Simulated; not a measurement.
Zn V, 26 electrons, occupied as [Ar] 3d8. All-electron calculation, scalar-relativistic Kohn-Sham, SCAN, spin-polarised, spherical densities, finite nucleus; open shells are filled with parallel spins first; meta-GGA in the generalised Kohn-Sham scheme; Fermi nuclear charge, rms radius 3.9283 fm. Program: a radial shooting solver on a logarithmic mesh with Libxc functionals.

Normalised radial functions P(r) = r R(r), r in bohr:

| r | 3p down | 3d up | 3d down |
|---|---|---|---|
| 0.001676 | 0.0010 | 0.0000 | 0.0000 |
| 0.00189 | 0.0013 | 0.0000 | 0.0000 |
| 0.002131 | 0.0016 | 0.0000 | 0.0000 |
| 0.002384 | 0.0020 | 0.0000 | 0.0000 |
| 0.002688 | 0.0025 | 0.0000 | 0.0000 |
| 0.00303 | 0.0031 | 0.0000 | 0.0000 |
| 0.003417 | 0.0039 | 0.0000 | 0.0000 |
| 0.003821 | 0.0048 | 0.0000 | 0.0000 |
| 0.004309 | 0.0060 | 0.0000 | 0.0000 |
| 0.004858 | 0.0075 | 0.0000 | 0.0000 |
| 0.005477 | 0.0093 | 0.0001 | 0.0001 |
| 0.006176 | 0.0116 | 0.0001 | 0.0001 |
| 0.006908 | 0.0143 | 0.0001 | 0.0001 |
| 0.007788 | 0.0178 | 0.0002 | 0.0002 |
| 0.008781 | 0.0221 | 0.0002 | 0.0002 |
| 0.009901 | 0.0275 | 0.0003 | 0.0003 |
| 0.01107 | 0.0336 | 0.0004 | 0.0004 |
| 0.01249 | 0.0416 | 0.0006 | 0.0006 |
| 0.01408 | 0.0514 | 0.0009 | 0.0008 |
| 0.01587 | 0.0633 | 0.0012 | 0.0012 |
| 0.0179 | 0.0777 | 0.0017 | 0.0017 |
| 0.02002 | 0.0938 | 0.0023 | 0.0023 |
| 0.02257 | 0.1144 | 0.0032 | 0.0032 |
| 0.02545 | 0.1387 | 0.0044 | 0.0044 |
| 0.02869 | 0.1674 | 0.0062 | 0.0061 |
| 0.03209 | 0.1984 | 0.0083 | 0.0082 |
| 0.03618 | 0.2364 | 0.0115 | 0.0113 |
| 0.0408 | 0.2795 | 0.0157 | 0.0155 |
| 0.046 | 0.3275 | 0.0214 | 0.0212 |
| 0.05186 | 0.3798 | 0.0290 | 0.0287 |
| 0.05801 | 0.4319 | 0.0384 | 0.0379 |
| 0.06541 | 0.4895 | 0.0514 | 0.0509 |
| 0.07375 | 0.5462 | 0.0684 | 0.0676 |
| 0.08315 | 0.5987 | 0.0902 | 0.0892 |
| 0.093 | 0.6402 | 0.1159 | 0.1146 |
| 0.1049 | 0.6716 | 0.1503 | 0.1486 |
| 0.1182 | 0.6836 | 0.1928 | 0.1907 |
| 0.1333 | 0.6699 | 0.2442 | 0.2415 |
| 0.1503 | 0.6242 | 0.3055 | 0.3020 |
| 0.1681 | 0.5478 | 0.3719 | 0.3676 |
| 0.1895 | 0.4265 | 0.4526 | 0.4474 |
| 0.2137 | 0.2643 | 0.5421 | 0.5357 |
| 0.241 | 0.0647 | 0.6383 | 0.6304 |
| 0.2695 | -0.1507 | 0.7330 | 0.7235 |
| 0.3039 | -0.3975 | 0.8326 | 0.8218 |
| 0.3426 | -0.6465 | 0.9267 | 0.9148 |
| 0.3863 | -0.8781 | 1.0093 | 0.9965 |
| 0.4356 | -1.0719 | 1.0740 | 1.0611 |
| 0.4872 | -1.2053 | 1.1134 | 1.1007 |
| 0.5493 | -1.2832 | 1.1290 | 1.1175 |
| 0.6193 | -1.2896 | 1.1144 | 1.1050 |
| 0.6983 | -1.2282 | 1.0700 | 1.0635 |
| 0.781 | -1.1197 | 1.0042 | 1.0010 |
| 0.8806 | -0.9645 | 0.9120 | 0.9126 |
| 0.9929 | -0.7876 | 0.8033 | 0.8078 |
| 1.119 | -0.6079 | 0.6859 | 0.6947 |
| 1.262 | -0.4432 | 0.5650 | 0.5761 |
| 1.412 | -0.3111 | 0.4545 | 0.4674 |
| 1.592 | -0.1985 | 0.3449 | 0.3587 |
| 1.795 | -0.1170 | 0.2490 | 0.2624 |
| 2.024 | -0.0632 | 0.1697 | 0.1816 |
| 2.263 | -0.0325 | 0.1119 | 0.1216 |
| 2.552 | -0.0144 | 0.0666 | 0.0739 |
| 2.877 | -0.0056 | 0.0365 | 0.0413 |

3p down: eigenvalue -149.50 eV, 1 radial node at r = 0.250 bohr, <r> = 0.698 bohr, 90 % of the charge inside 1.07 bohr. 3d up: eigenvalue -75.214 eV, 0 radial nodes, <r> = 0.766 bohr, 90 % of the charge inside 1.27 bohr. 3d down: eigenvalue -71.784 eV, 0 radial nodes, <r> = 0.778 bohr, 90 % of the charge inside 1.30 bohr.

The run behind this took 0.14 s on one thread (processor not recorded).
